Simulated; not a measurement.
Input:

Input:
```yaml
crystal:
  periodic: [false, false, false]
  atoms:
    - {symbol: C, position_ang: [2.47018666, 0.45533333, 0.02451573]}
    - {symbol: C, position_ang: [1.36594887, -0.45705009, 0.58493225]}
    - {symbol: C, position_ang: [0.05813066, 0.24627431, 0.71957847]}
    - {symbol: C, position_ang: [-1.07020836, 0.05161598, -0.07262310]}
    - {symbol: C, position_ang: [-1.05691083, -0.98473684, -1.17427432]}
    - {symbol: C, position_ang: [-2.21442066, 0.79625672, 0.13307489]}
    - {symbol: H, position_ang: [3.42456902, -0.07281054, -0.02681124]}
    - {symbol: H, position_ang: [2.60460838, 1.33662474, 0.65466521]}
    - {symbol: H, position_ang: [2.21494388, 0.80073440, -0.97875778]}
    - {symbol: H, position_ang: [1.68492730, -0.81999647, 1.56879939]}
    - {symbol: H, position_ang: [1.26868556, -1.33737250, -0.05217027]}
    - {symbol: H, position_ang: [0.00015570, 1.01364897, 1.48616416]}
    - {symbol: H, position_ang: [-0.90759067, -1.98946834, -0.77307924]}
    - {symbol: H, position_ang: [-0.25190149, -0.79830659, -1.88802187]}
    - {symbol: H, position_ang: [-1.99840560, -0.97961731, -1.72165785]}
    - {symbol: H, position_ang: [-2.25876602, 1.54406849, 0.91414705]}
    - {symbol: H, position_ang: [-3.09758417, 0.65633490, -0.47450131]}
basis:
  gaussian:
    orbitals: def2-TZVPD
hamiltonian:
  xc: {name: r2SCAN}
magnetization: {spin_polarized: true, initial_magnetization: 1}
output: {forces: true}
```

Which total energy does the run end on?

-235.14133 Eh (r2SCAN/def2-TZVPD). The basis has 321 functions.

It need not be the lowest isomer of its formula.
